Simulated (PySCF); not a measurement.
Isomers of C6H13PSi2, one GFN2-xTB conformer each. Single-point energies are computed at PBE0/pcSseg-1 (PySCF, gas phase, no added dispersion term), electronic only.

```
                      SMILES  GFN2-xTB relative energy (kcal/mol)
Cc1c([SiH3])[pH]c([SiH3])c1C                                  0.0
     C=C(C)C#C[SiH2]P[SiH2]C                                 35.9
       C=CCC#C[SiH2]P[SiH2]C                                 41.9
```

Conformers: `[CH2:1]=[C:2]([CH3:3])[C:4]#[C:5][SiH2:6][PH:7][SiH2:8][CH3:9]` with C5–Si6–P7–Si8 144°, Si6–P7–Si8–C9 74°; `[CH2:1]=[CH:2][CH2:3][C:4]#[C:5][SiH2:6][PH:7][SiH2:8][CH3:9]` with C1–C2–C3–C4 -3°, C5–Si6–P7–Si8 153°, Si6–P7–Si8–C9 72°.

Problem. What does PBE0/pcSseg-1 give for the same structures?

Solution. 
```csv
SMILES,PBE0/pcSseg-1 E (Eh),PBE0/pcSseg-1 (kcal/mol),GFN2-xTB (kcal/mol),point group
Cc1c([SiH3])[pH]c([SiH3])c1C,-1156.04150,0.0,0.0,Cs
C=C(C)C#C[SiH2]P[SiH2]C,-1156.01936,13.9,35.9,C1
C=CCC#C[SiH2]P[SiH2]C,-1156.01074,19.3,41.9,C1
```

Both levels put the same isomer lowest; measured from each level's own lowest isomer, the values differ by up to 22.6 kcal/mol (C=CCC#C[SiH2]P[SiH2]C: 41.9 against 19.3). 

Problem. Which frontier levels, dipoles and rotational constants go with these structures?

Solution. 
```tsv
SMILES	HOMO (eV, PBE0/pcSseg-1)	LUMO (eV)	dipole (D)	A, B, C (MHz)
Cc1c([SiH3])[pH]c([SiH3])c1C	-6.67	-1.38	1.96	1617, 668.1, 482.9
C=C(C)C#C[SiH2]P[SiH2]C	-7.01	-1.13	0.97	2795, 308.5, 290.3
C=CCC#C[SiH2]P[SiH2]C	-7.13	-0.27	0.92	2935, 292.7, 284.1
```

Timing: 3 timed runs behind this (PBE0/pcSseg-1 NMR shielding; inputs of 22 atoms) needed 1.7 to 2.6 min of wall time each, on one thread of Arm Neoverse N1 (where recorded). Some hosts were shared, so the times are rough.
